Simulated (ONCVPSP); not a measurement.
Cutoff test, Cm, ONCV

```json
{
  "Element": "Cm (Z = 96)",
  "Generator": "ONCVPSP 4.0.1",
  "Type": "optimised norm-conserving Vanderbilt (ONCV)",
  "Functional": "LDA (Perdew-Wang 92)",
  "Relativity": "scalar-relativistic",
  "Frozen core": "[Xe] 4f14",
  "Valence charge": "28",
  "Reference configuration": "5d10 5f7 6s2 6p6 6d1 7s2",
  "Partial waves": "6s+7s: rc 2.05 bohr, ncon 4, nbas 7, qcut 6.9 1/bohr, 2 projectors; 6p: rc 2.30 bohr, ncon 4, nbas 7, qcut 6.7 1/bohr, 2 projectors, debl 2.2 Ha; 5d+6d: rc 1.45 bohr, ncon 4, nbas 9, qcut 11.8 1/bohr, 2 projectors; 5f: rc 1.40 bohr, ncon 4, nbas 9, qcut 10.6 1/bohr, local",
  "Local potential": "the f channel",
  "Core correction": "Teter function, fcfact 2.25, rcfact 1.7"
}
```

Q: For each optimised wave give the share of its norm inside rc, the residual kinetic energy above qcut (Ha) and the cutoffs (Ha) for errors of 10, 1, 0.1 and 0.01 mHa per electron.

A:

```tsv
wave	norm inside rc	residual KE	10 mHa	1 mHa	0.1 mHa	0.01 mHa
6s	0.938	2.9e-07	11.9	15.3	18.1	20.2
7s	0.059	1.7e-07	9.8	14.0	17.4	20.0
6p	0.865	1.2e-07	8.5	13.0	16.0	18.3
p projector 2	0.125	6.6e-07	9.1	14.2	17.4	19.8
5d	0.977	1.4e-07	41.4	49.6	56.0	61.6
6d	0.055	4.6e-08	32.8	42.8	51.2	58.0
5f	0.699	9.0e-05	42.7	49.8	57.1	165.9
```

The occupied waves need 50 Ha and 57 Ha for 1 and 0.1 mHa. Note: ghosts flagged at negative energy: s at -274.2 eV, p at -22.2 eV; no localised positive-energy state flagged. A true bound ghost makes a file unfit for plane-wave use. 1 of 4 tests not solved or not reliable.

Run time: the ONCVPSP run behind this needed 5.7 s of wall time on one thread (processor not recorded).
